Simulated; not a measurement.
Reaction (formal exchange of groups at the Si–Ge bond): `[OH][GeH]([F])[SiH3]` + `CC1C[SiH2]1` → `CC1([SiH3])C[SiH2]1` + `[OH][GeH2][F]`

Isolated molecules relaxed with PBE0-D4/def2-TZVP; ΔE leaves out vibrations. CCSD(T)/CBS adds triple-zeta CCSD(T) − MP2 to the extrapolated MP2 energy (def2 sets, frozen cores). Functionals use def2-TZVPP. For Ge outer-core shells are correlated without core-valence functions, which leaves a few kJ/mol of doubt a bond. Scalar relativity is left out up to krypton. One conformer a species, not always the lowest.

```csv
level,ΔE (kJ/mol)
PBE,20.5
r2SCAN,10.7
HF/def2-TZVPP,8.7
MP2/def2-QZVPP,-6.6
```

Task: What does CCSD(T)/CBS give? (Estimate.)

Result: the program gave: +3.0 kJ/mol. The listed levels differ from it by 17.5, 7.7, 5.7, -9.6 kJ/mol.

Largest T1 diagnostic among the species: 0.013.

The D4 term adds −9.1 kJ/mol with B3LYP and −4.9 kJ/mol with PBE0; it sums over pairs of atoms, weighted by their polarisabilities, and B3LYP, whose exchange is more repulsive, gets the larger term. From PBE to PBE0 (25 % exact exchange), in def2-TZVPP and without D4, ΔE moves by −4.8 kJ/mol.

B3LYP here is the variant with VWN-RPA as its local correlation; programs differ in this.

CCSD(T)/CBS has its own doubt, a few kJ/mol and more with outer-core shells, so smaller differences from it don't rank the levels.

Wall times of runs on species here (6 to 15 atoms): CCSD(T)/def2-QZVPP single point, 3.1 s on one NVIDIA H100 GPU, with 2 threads; CCSD(T)/def2-TZVPP single point (4 runs), 2.6 s to 10 min each on 2 to 4 threads, plus one NVIDIA H100 GPU for one of the runs. They ran on various AMD EPYC and Arm Neoverse processors. The hosts and some GPUs were shared, so the times are rough. The program was a development build.
